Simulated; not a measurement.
Task: These are the eigenvalues of the occupied orbitals of an atom or ion with whole-number occupations (Ry). All-electron calculation, scalar-relativistic Kohn-Sham, LDA (Slater exchange, Perdew-Wang correlation), spin-unpolarised, spherical densities, finite nucleus; Fermi nuclear charge, rms radius of each element as measured or else 0.836 A^(1/3) + 0.57 fm. Program: a radial shooting solver on a logarithmic mesh with Libxc functionals.

| orbital | eigenvalue |
|---|---|
| 1s | -7238.607 |
| 2s | -1318.953 |
| 2p | -1119.516 |
| 3s | -323.9895 |
| 3p | -267.5695 |
| 3d | -213.2789 |
| 4s | -77.70224 |
| 4p | -59.21570 |
| 4d | -38.85624 |
| 4f | -16.64941 |
| 5s | -15.51270 |
| 5p | -10.09124 |
| 5d | -4.10013 |
| 6s | -2.28279 |
| 6p | -1.18745 |

Which element is it, and in what charge state? The configuration may be excited.

Result: Z = 86, radon, charge +1: Rn+ in [Hg] 6p5. The list shows which subshells hold electrons but not how many an open one holds; the 1s level, -3619.3 hartree, gives Z - s = 85.1 by -(Z - s)^2/2, which with screening and relativity narrows Z to a few neighbours, and the depths of the outer levels then fix element, charge and occupations together.

Time and hardware: the calculation behind this took 0.17 s of wall time on one thread (processor not recorded).
